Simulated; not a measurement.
Two members of one family (Series SnEtX3), computed with an electronic-structure code in the gas phase; def2 core potentials for Sn, no spin–orbit coupling. The two geometries come from different levels. Binding counts from free atoms in the multiplicity of their measured ground term, without zero-point energy. A dash marks a value that wasn't run or was left out as unsound. The structures are stationary points that may keep the symmetry of their start. Remarks come from the PBE and PBE0 runs and from stability tests at other levels; not every state was tested. HOMO above LUMO (over both spins in singlets and doublets, within one spin in higher multiplets; at PBE or PBE0), or a gap under 0.15 eV within one spin, warns that the state may not be the lowest or that an electron is smeared out.

First: SnEtF3 (singlet, charge 0, r2SCAN-D4/def2-SVP geometry).

```xyz
11

Sn   -0.297   -0.613   -1.375
C    -0.588    0.476    0.451
C     0.669    0.433    1.312
H    -1.460    0.010    0.936
H    -0.870    1.497    0.147
H     0.499    0.984    2.252
H     0.948   -0.598    1.577
H     1.529    0.898    0.807
F     0.334   -2.407   -1.059
F     1.055    0.157   -2.515
F    -1.821   -0.838   -2.533
```

| level | HOMO (eV) | LUMO (eV) | gap (eV) | vertical IE (eV) | vertical triplet (eV) | binding per atom (eV) |
| --- | --- | --- | --- | --- | --- | --- |
| PBE-D4/def2-SVP | -7.89 | -2.71 | 5.19 | – | – | 3.92 |
| PBE-D4/def2-TZVP | -8.12 | -3.01 | 5.11 | 11.02 | 4.79 | 3.94 |
| r2SCAN-D4/def2-TZVP | -8.43 | -2.77 | 5.67 | – | 4.98 | 3.86 |
| PBE0-D4/def2-SVP | -9.39 | -1.80 | 7.59 | – | – | 3.81 |
| PBE0-D4/def2-TZVP | -9.50 | -2.04 | 7.46 | 11.52 | 5.25 | 3.83 |

Second: SnEt(SiH3)3 (singlet, charge 0, PBE-D4/def2-SVP geometry).

Cartesian coordinates in Å:
```
Sn -0.249 -0.114 -0.375
C 0.233 1.678 0.808
C 1.156 1.378 1.989
H -0.735 2.105 1.141
H 0.686 2.408 0.106
H 1.386 2.297 2.571
H 0.705 0.651 2.696
H 2.126 0.951 1.660
Si -1.846 0.463 -2.329
H -1.215 1.476 -3.251
H -3.136 1.042 -1.810
H -2.168 -0.770 -3.130
Si -1.360 -1.857 1.184
H -2.626 -1.304 1.787
H -0.433 -2.233 2.312
H -1.707 -3.111 0.424
Si 1.954 -1.111 -1.303
H 2.644 -0.128 -2.213
H 1.684 -2.370 -2.085
H 2.900 -1.451 -0.180
```

Task: Estimate how these quantities change from the first to the second (second minus first).

Result: 
```json
{"level": "PBE-D4/def2-SVP", "Δ HOMO (eV)": "1.48", "Δ LUMO (eV)": "1.64", "Δ gap (eV)": "0.16", "Δ vertical IE (eV)": "–", "Δ vertical triplet (eV)": "–", "Δ binding per atom (eV)": "-0.67"}
{"level": "PBE-D4/def2-TZVP", "Δ HOMO (eV)": "1.69", "Δ LUMO (eV)": "1.74", "Δ gap (eV)": "0.05", "Δ vertical IE (eV)": "-2.33", "Δ vertical triplet (eV)": "0.10", "Δ binding per atom (eV)": "-0.68"}
{"level": "r2SCAN-D4/def2-TZVP", "Δ HOMO (eV)": "1.77", "Δ LUMO (eV)": "1.70", "Δ gap (eV)": "-0.07", "Δ vertical IE (eV)": "–", "Δ vertical triplet (eV)": "0.07", "Δ binding per atom (eV)": "-0.60"}
{"level": "PBE0-D4/def2-SVP", "Δ HOMO (eV)": "1.95", "Δ LUMO (eV)": "1.45", "Δ gap (eV)": "-0.49", "Δ vertical IE (eV)": "–", "Δ vertical triplet (eV)": "–", "Δ binding per atom (eV)": "-0.56"}
{"level": "PBE0-D4/def2-TZVP", "Δ HOMO (eV)": "2.08", "Δ LUMO (eV)": "1.52", "Δ gap (eV)": "-0.56", "Δ vertical IE (eV)": "-2.55", "Δ vertical triplet (eV)": "-0.06", "Δ binding per atom (eV)": "-0.59"}
```

Remarks: gap within one spin near zero at PBE or PBE0 (+1 doublet), gap within one spin near zero at PBE or PBE0 (triplet).

Wall time of the runs: PBE-D4/def2-SVP single point (3 runs, 11 to 20 atoms), 4 to 8.6 s each; PBE0-D4/def2-SVP single point (3 runs, 11 to 20 atoms), 7 to 19 s each; PBE-D4/def2-TZVP single point (6 runs, 11 to 20 atoms), 7 to 36 s each; r2SCAN-D4/def2-TZVP single point (4 runs, 11 to 20 atoms), 14 to 89 s each; PBE0-D4/def2-TZVP single point (6 runs, 11 to 20 atoms), 14 s to 4.7 min each; PBE-D4/def2-SVP relaxation (20 atoms), 57 s; r2SCAN-D4/def2-SVP relaxation (11 atoms), 60 s. They ran on 4 threads of Intel Xeon at 2.5 GHz. Launch command: `dft run in.yaml --threads 4 --pin off --events-out ev --progress --plain --max-ram 4787MiB`. Each time covers all that its run computed. The hosts were shared with other jobs. The program was a development build.
